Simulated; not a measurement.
`Cl[SiH2][S][GeH2][Cl]` + `CSS` → `SS[SiH2]Cl` + `C[S][GeH2][Cl]`  (formal exchange of groups at the Si–S bond)

Isolated molecules relaxed with PBE0-D4/def2-TZVP; ΔE leaves out vibrations. CBS: MP2 limit from def2 TZ/QZ plus the TZ coupled-cluster correction, frozen cores. DFT in def2-TZVPP. B3LYP here is the variant with VWN-RPA as its local correlation; programs differ in this. For Ge outer-core shells are correlated without core-valence functions, which leaves a few kJ/mol of doubt a bond. Scalar relativity is left out up to krypton. Each species was taken in one conformer, which may not be the lowest.

| level | ΔE (kJ/mol) | difference from CCSD(T)/CBS |
| --- | --- | --- |
| PBE-D4 | 16.9 | -0.4 |
| r2SCAN-D4 | 18.4 | 1.1 |
| PBE0-D4 | 18.2 | 0.9 |
| B3LYP-D4 | 17.2 | -0.1 |
| ωB97X-V | 18.1 | 0.8 |
| ωB97M-V | 17.7 | 0.4 |
| B2PLYP | 16.4 | -0.9 |
| PBE | 15.5 | -1.8 |
| r2SCAN | 17.9 | 0.6 |
| PBE0 | 16.8 | -0.5 |
| B3LYP | 14.9 | -2.4 |
| HF/def2-TZVPP | 17.0 | -0.3 |
| MP2/def2-TZVPP | 19.2 | 1.9 |
| SCS-MP2/def2-TZVPP | 18.0 | 0.7 |
| CCSD/def2-TZVPP | 17.3 | 0.0 |
| CCSD(T)/def2-TZVPP | 17.4 | 0.1 |
| HF/def2-QZVPP | 17.3 | 0.0 |
| MP2/def2-QZVPP | 19.3 | 2.0 |
| SCS-MP2/def2-QZVPP | 18.0 | 0.7 |
| HF/CBS(def2) | 17.4 | 0.1 |
| MP2/CBS(def2) | 19.1 | 1.8 |
| CCSD/CBS(def2) | 17.1 | -0.2 |
| CCSD(T)/CBS | 17.3 | 0 |

Largest T1 diagnostic among the species: 0.011.

CCSD(T)/CBS has its own doubt, a few kJ/mol and more with outer-core shells, so smaller differences from it don't rank the levels.

Wall times of runs on species here (7 to 9 atoms): PBE-D4/def2-TZVPP single point (4 runs), 1.8 to 14 s each on 2 to 4 threads, plus one NVIDIA H100 GPU for one of the runs; PBE0-D4/def2-TZVP vibrational analysis (3 runs), 57 s to 2.1 min each on 2 to 4 threads. They ran on AMD EPYC 7R13 or Intel Xeon 6975P-C (where recorded). Some hosts and some GPUs were shared, and the program was a development build.
